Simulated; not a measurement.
Program: an electronic-structure code.

input.yaml

```yaml
crystal:
  periodic: [false, false, false]
  atoms:
    - { symbol: B, position_ang: [-0.724715, -1.159664, 0.71813] }
    - { symbol: Cl, position_ang: [-1.864943, -0.779022, -0.682874] }
    - { symbol: F, position_ang: [-0.144893, -2.372696, 0.644164] }
    - { symbol: F, position_ang: [-1.201188, -0.822668, 1.935566] }
    - { symbol: Si, position_ang: [0.531844, 1.080851, -0.849163] }
    - { symbol: O, position_ang: [0.475063, -0.091585, 0.444975] }
    - { symbol: H, position_ang: [1.821094, 1.759863, -0.531447] }
    - { symbol: H, position_ang: [0.615273, 0.365405, -2.139647] }
    - { symbol: H, position_ang: [-0.596283, 2.030266, -0.728829] }
    - { symbol: H, position_ang: [1.088847, -0.010751, 1.189026] }
basis:
  gaussian: { orbitals: def2-SVP }
hamiltonian:
  xc: pbe0
  dispersion: d4
neb:
  order_check: false
  images: 0
  f_tol: 0.05
  max_iterations: 8
  optimiser: fire
  climbing: true
  final_atoms:
    - { symbol: B, position_ang: [-0.14943204, -1.51749822, 1.05515685] }
    - { symbol: Cl, position_ang: [-1.67791909, 0.85695542, -0.21742199] }
    - { symbol: F, position_ang: [-0.28612572, -2.27895089, -0.01147827] }
    - { symbol: F, position_ang: [-1.01606582, -1.65019181, 2.04874107] }
    - { symbol: Si, position_ang: [0.05335319, 1.27271361, -1.29875968] }
    - { symbol: O, position_ang: [0.8981375, -0.67185158, 1.13039459] }
    - { symbol: H, position_ang: [1.02118054, 1.96677179, -0.40751998] }
    - { symbol: H, position_ang: [0.60407588, -0.0010681, -1.82653846] }
    - { symbol: H, position_ang: [-0.34038109, 2.17654433, -2.41505266] }
    - { symbol: H, position_ang: [0.89327565, -0.15342554, 1.94237953] }
  initial_path:
    images:
      - { positions_ang: [[-0.724715, -1.159664, 0.71813], [-1.864943, -0.779022, -0.682874], [-0.144893, -2.372696, 0.644164], [-1.201188, -0.822668, 1.935566], [0.531844, 1.080851, -0.849163], [0.475063, -0.091585, 0.444975], [1.821094, 1.759863, -0.531447], [0.615273, 0.365405, -2.139647], [-0.596283, 2.030266, -0.728829], [1.088847, -0.010751, 1.189026]] }
      - { positions_ang: [[-0.69504985, -1.18239016, 0.73874551], [-1.83201114, -0.68767208, -0.70012009], [-0.15776515, -2.39228769, 0.60296975], [-1.19521216, -0.87799804, 1.94489973], [0.50164598, 1.07073375, -0.88071738], [0.52730043, -0.1009894, 0.48762025], [1.79893994, 1.73164122, -0.56985336], [0.6092812, 0.32757206, -2.14405981], [-0.58751978, 2.0454206, -0.72374095], [1.03048953, 0.06596874, 1.24415736]] }
      - { positions_ang: [[-0.6653847, -1.20511632, 0.75936102], [-1.79907929, -0.59632216, -0.71736617], [-0.17063729, -2.41187937, 0.5617755], [-1.18923632, -0.93332809, 1.95423346], [0.47144797, 1.0606165, -0.91227176], [0.57953786, -0.1103938, 0.53026549], [1.77678588, 1.70341944, -0.60825973], [0.6032894, 0.28973912, -2.14847261], [-0.57875656, 2.0605752, -0.71865291], [0.97213206, 0.14268848, 1.29928872]] }
      - { positions_ang: [[-0.63571956, -1.22784248, 0.77997654], [-1.76614743, -0.50497224, -0.73461226], [-0.18350944, -2.43147106, 0.52058125], [-1.18326048, -0.98865813, 1.96356719], [0.44124995, 1.05049925, -0.94382615], [0.63177528, -0.11979821, 0.57291074], [1.75463182, 1.67519766, -0.64666609], [0.5972976, 0.25190618, -2.15288542], [-0.56999334, 2.07572981, -0.71356486], [0.9137746, 0.21940822, 1.35442007]] }
      - { positions_ang: [[-0.60605441, -1.25056864, 0.80059205], [-1.73321558, -0.41362232, -0.75185834], [-0.19638159, -2.45106274, 0.47938699], [-1.17728464, -1.04398818, 1.97290092], [0.41105193, 1.04038199, -0.97538053], [0.68401271, -0.12920261, 0.61555598], [1.73247777, 1.64697588, -0.68507246], [0.5913058, 0.21407324, -2.15729823], [-0.56123012, 2.09088441, -0.70847682], [0.85541713, 0.29612796, 1.40955143]] }
      - { positions_ang: [[-0.57638926, -1.2732948, 0.82120756], [-1.70028372, -0.3222724, -0.76910443], [-0.20925374, -2.47065443, 0.43819274], [-1.1713088, -1.09931822, 1.98223464], [0.38085392, 1.03026474, -1.00693491], [0.73625014, -0.13860701, 0.65820123], [1.71032371, 1.61875411, -0.72347882], [0.585314, 0.1762403, -2.16171103], [-0.5524669, 2.10603901, -0.70338877], [0.79705966, 0.3728477, 1.46468279]] }
      - { positions_ang: [[-0.49099782, -1.32213548, 0.86799742], [-1.6958108, -0.08642683, -0.65876794], [-0.22462813, -2.43231372, 0.34825854], [-1.1402602, -1.20949294, 1.99553593], [0.31535377, 1.07875452, -1.06529986], [0.76862761, -0.24525592, 0.7526399], [1.57249507, 1.68835764, -0.66028705], [0.58906637, 0.14077862, -2.09467652], [-0.51004974, 2.12014007, -1.04572155], [0.81630286, 0.26759305, 1.56022214]] }
      - { positions_ang: [[-0.40560637, -1.37097617, 0.91478727], [-1.69133787, 0.14941873, -0.54843145], [-0.24000253, -2.39397302, 0.25832434], [-1.10921161, -1.31966766, 2.00883722], [0.24985363, 1.12724429, -1.12366482], [0.80100508, -0.35190484, 0.84707857], [1.43466644, 1.75796118, -0.59709529], [0.59281875, 0.10531694, -2.027642], [-0.46763258, 2.13424114, -1.38805433], [0.83554606, 0.1623384, 1.65576149]] }
      - { positions_ang: [[-0.32021493, -1.41981685, 0.96157713], [-1.68686494, 0.3852643, -0.43809497], [-0.25537693, -2.35563231, 0.16839014], [-1.07816301, -1.42984237, 2.0221385], [0.18435348, 1.17573406, -1.18202977], [0.83338256, -0.45855375, 0.94151725], [1.29683781, 1.82756471, -0.53390352], [0.59657113, 0.06985526, -1.96060749], [-0.42521541, 2.1483422, -1.73038711], [0.85478925, 0.05708375, 1.75130083]] }
      - { positions_ang: [[-0.23482349, -1.46865754, 1.00836699], [-1.68239202, 0.62110986, -0.32775848], [-0.27075133, -2.3172916, 0.07845594], [-1.04711441, -1.54001709, 2.03543979], [0.11885334, 1.22422384, -1.24039473], [0.86576003, -0.56520267, 1.03595592], [1.15900917, 1.89716825, -0.47071175], [0.6003235, 0.03439358, -1.89357297], [-0.38279825, 2.16244326, -2.07271988], [0.87403245, -0.0481709, 1.84684018]] }
      - { positions_ang: [[-0.14943204, -1.51749822, 1.05515685], [-1.67791909, 0.85695542, -0.21742199], [-0.28612572, -2.27895089, -0.01147827], [-1.01606582, -1.65019181, 2.04874107], [0.05335319, 1.27271361, -1.29875968], [0.8981375, -0.67185158, 1.13039459], [1.02118054, 1.96677179, -0.40751998], [0.60407588, -0.0010681, -1.82653846], [-0.34038109, 2.17654433, -2.41505266], [0.89327565, -0.15342554, 1.94237953]] }
```

Run as:

```bash
$ dft run input.yaml --threads 2 --pin off --max-ram 3072MiB --backend cpu --events-out ev --progress --plain --runs-dir out
```

Question: Does this input run?

Answer: The program refused the input.

```
Error: 2 input errors — fix all and re-run
  1. invalid value for `neb.images`: must be ≥ 1; got 0
  2. invalid value for `neb.initial_path`: its number of entries is 11 where neb.images is 0 — a listed band holds both endpoints and every movable image in path order, neb.images + 2 = 2 entries, and is never re-spaced: set neb.images to 9, or list 2 entries
```

Timing: the PBE0-D4/def2-SVP path search behind this (10 atoms in its input) lasted 0.02 s of wall time on 2 threads of Intel Xeon Platinum 8488C (Sapphire Rapids). The host was shared, and the program was a development build.
